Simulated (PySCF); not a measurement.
Input for PySCF:
```python
from pyscf import gto, scf, dft

mol = gto.Mole()
mol.atom = '''
    S     0.91067831   -0.45184823   -0.02081956
    S    -0.80573747    0.48637639    0.01910795
    H    -1.67905351   -0.55245053    0.02738580
'''
mol.basis = '6-31g*'
mol.spin = 1
mol.verbose = 4
mol.build()

mf = dft.UKS(mol)
mf.xc = 'r2scan'
mf.kernel()
```

Q: What dipole moment does R2SCAN/6-31G* (PySCF) give?

A: 1.84 D

Q: Give the number of basis functions at the level R2SCAN/6-31G*.

A: 38

Q: Predict the total energy from R2SCAN/6-31G*.

A: -796.860016 Ha

Q: Predict the nuclear repulsion energy from R2SCAN/6-31G*.

A: 78.7452 Eh

Q: Predict the Mulliken (on the basis functions themselves) charges in atom order from R2SCAN/6-31G*.

A: S1 -0.12, S2 -0.01, H3 0.13

These values belong to the state on which the SCF converged, which isn't shown to be the lowest.
